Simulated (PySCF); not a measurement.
Cl3Pb (SMILES [Cl][Pb-]([Cl])[Cl]), charge -1, singlet, at a GFN2-xTB geometry (such geometries of metal compounds can be far from the true shape) (core potentials on Cl, Pb).

PySCF was given this input:
```python
from pyscf import gto, scf

mol = gto.M(
    atom='''
Pb   -0.00361800    0.00715892    0.42408556
Cl    2.27112670   -0.56342976   -0.65322014
Cl   -0.64852821    2.22612561   -0.72521865
Cl   -1.60514694   -1.69722710   -0.66715038
''',
    basis='lanl2dz',
    ecp={'Cl': 'lanl2dz', 'Pb': 'lanl2dz'},
    charge=-1,
    verbose=5,
)

mf = scf.RHF(mol)
mf = mf.density_fit(auxbasis='def2-universal-jkfit')
mf.kernel()
mf.analyze()
```

Question: What total energy does DF-HF/LANL2DZ (PySCF) give?

Answer: -47.7242 Eh

Question: Give the HOMO-LUMO gap at the level DF-HF/LANL2DZ.

Answer: 10.93 eV

Question: Give the nuclear repulsion energy at the level DF-HF/LANL2DZ.

Answer: 36.4844 Eh

Question: Estimate the HOMO energy that DF-HF/LANL2DZ returns for this input.

Answer: -5.43 eV

Question: Give the number of basis functions at the level DF-HF/LANL2DZ.

Answer: 32
